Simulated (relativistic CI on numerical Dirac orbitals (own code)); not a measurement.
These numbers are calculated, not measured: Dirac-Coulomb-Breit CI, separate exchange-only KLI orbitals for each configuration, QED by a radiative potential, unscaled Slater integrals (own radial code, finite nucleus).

The strongest absorption lines from the ground level of an ion, among the configurations computed and to levels below about 15600 eV (vacuum wavelength in nm, gf): 0.10827 (0.23), 0.12823 (0.065), 0.15345 (1.6), 0.15846 (0.18), 0.20480 (0.69), 0.30088 (1.1), 1.0827 (0.6), 2.7222 (0.016).

(1) Which ion is it?
A. Lv CI
B. Lv XCVII
C. Lv XCIX
D. Fm LXXXIII

## Answers

(1) C. Lv XCIX has 18 electrons and the ground level 3s2 3p6 1S_0; the strongest line goes to 3s2 3p5 4d 1P°_1. The pattern of lines fixes the number of electrons, and along that sequence the line energies rise steadily with the charge (about as its square where n changes within one kind of shell, about linearly where n is kept but much faster in heavy ions where fine structure, which grows about as Z⁴, sets the gap, and irregularly where shells cross), which fixes Z. Configurations outside the model, such as inner-shell arrays, can give stronger lines. At this charge energies of transitions that change n are usually good to better than 1 %, and those within a shell (Δn = 0) to a few per cent.

LS names give the leading component of a level, which can be under half, so a name can repeat, a term be missing and a line seem to break the LS rules.

Run time: the calculation behind this took 0.84 s of wall time on one thread of Intel Xeon 6975P-C (Granite Rapids). The host was shared, so the time is rough.
